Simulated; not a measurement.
Reactions of CH6BFO2Si (`CBO[SiH](O)F`).

Isolated molecules relaxed with PBE0-D4/def2-TZVP; ΔE leaves out vibrations. CCSD(T)/CBS is the MP2 limit (def2-TZVPP, def2-QZVPP) plus CCSD(T) − MP2 in def2-TZVPP, frozen cores. This one scheme is used for every species. One conformer a species, not always the lowest.

(1) Order these by ΔE at CCSD(T)/CBS, lowest first. (An estimate is asked.)
A. `CBO[SiH](O)F` + `CO[SiH](N)[SiH3]` → `CBO[SiH2]F` + `CO[Si](N)(O)[SiH3]`
B. `CBO[SiH](O)F` → `OCB(F)O[SiH3]`
C. `CBO[SiH](O)F` + H₂ → `O[SiH2]F` + `CBO`
D. `CBO[SiH](O)F` + NH₃ → `CBO[SiH](N)F` + H₂O
E. `CBO[SiH](O)F` + `O=CO` → `CBOC=O` + `O[SiH](O)F`
F. `CBO[SiH](O)F` → `FCOBO[SiH3]`
G. `CBO[SiH](O)F` + H–F → `O[SiH](F)F` + `CBO`
H. `CBO[SiH](O)F` + `OCF` → `O[C@@H](F)[Si@H](O)F` + `CBO`

Largest T1 diagnostic: 0.016, for `O=CO`.

## Answers

(1) G (-46.0 kJ/mol), A (+5.9 kJ/mol), E (+26.1 kJ/mol), D (+44.9 kJ/mol), C (+96.6 kJ/mol), H (+140.8 kJ/mol), B (+224.8 kJ/mol), F (+293.9 kJ/mol).

Wall times of runs on species here: PBE0-D4/def2-TZVP vibrational analysis (13 runs), 0.15 s to 2.3 min each. They ran on 2 to 4 threads of various AMD EPYC and Intel Xeon processors (where recorded). Some shared hosts; development build.
